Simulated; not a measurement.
Question: Neutral polonium, 84 electrons, occupied as [Hg] 6p4 (the NIST ground configuration). Calculated with a radial shooting solver on a logarithmic mesh with Libxc functionals: Dirac Kohn-Sham, PBEsol, spin-unpolarised, spherical densities, point nucleus; open shells are shared between the two j in proportion to 2j + 1. Some entries of the table are withheld. Estimate them.

| orbital | occ. | eigenvalue (hartree) | <r^2> (bohr^2) | r(max) (bohr) |
|---|---|---|---|---|
| 1s1/2 | 2 | -3420.734 | 0.0003354 | 0.009471 |
| 2s1/2 | 2 | -616.8035 | 0.005017 | 0.05547 |
| 2p1/2 | 2 | -592.8373 | 0.003518 | 0.04041 |
| 2p3/2 | 4 | -502.5911 | 0.004696 | 0.04836 |
| 3s1/2 | 2 | -149.6624 | 0.03248 | 0.1561 |
| 3p1/2 | 2 | -138.8364 | (1) | 0.1453 |
| 3p3/2 | 4 | -118.5618 | (2) | 0.1613 |
| 3d3/2 | 4 | -100.9076 | 0.02716 | 0.1250 |
| 3d5/2 | 6 | -96.62646 | 0.02886 | 0.1293 |
| 4s1/2 | 2 | -34.78527 | 0.1547 | 0.3501 |
| 4p1/2 | 2 | -30.06115 | 0.1563 | (3) |
| 4p3/2 | 4 | -25.02760 | 0.1868 | (4) |
| 4d3/2 | 4 | -17.36587 | 0.1922 | 0.3697 |
| 4d5/2 | 6 | -16.42691 | 0.2026 | 0.3794 |
| 4f5/2 | 6 | -6.45861 | (5) | 0.3323 |
| 5s1/2 | 2 | -6.29233 | (6) | 0.7538 |
| 4f7/2 | 8 | -6.23892 | (7) | 0.3368 |
| 5p1/2 | 2 | -4.62857 | 0.8314 | 0.7866 |
| 5p3/2 | 4 | -3.62792 | 1.011 | 0.8621 |
| 5d3/2 | 4 | -1.28882 | 1.534 | (8) |
| 5d5/2 | 6 | -1.16215 | 1.645 | (9) |
| 6s1/2 | 2 | -0.61966 | 4.786 | 1.789 |
| 6p1/2 | 1.33333 | -0.27379 | 7.401 | (10) |
| 6p3/2 | 2.66667 | -0.18401 | 10.01 | (11) |

Answer: 
(1) 3p1/2 <r^2> (bohr^2): 0.02945
(2) 3p3/2 <r^2> (bohr^2): 0.03574
(3) 4p1/2 r(max) (bohr): 0.3472
(4) 4p3/2 r(max) (bohr): 0.3794
(5) 4f5/2 <r^2> (bohr^2): 0.2162
(6) 5s1/2 <r^2> (bohr^2): 0.7344
(7) 4f7/2 <r^2> (bohr^2): 0.2223
(8) 5d3/2 r(max) (bohr): 0.9821
(9) 5d5/2 r(max) (bohr): 1.011
(10) 6p1/2 r(max) (bohr): 2.094
(11) 6p3/2 r(max) (bohr): 2.393

Run time: the calculation behind this needed 0.2 s on one thread (processor not recorded).
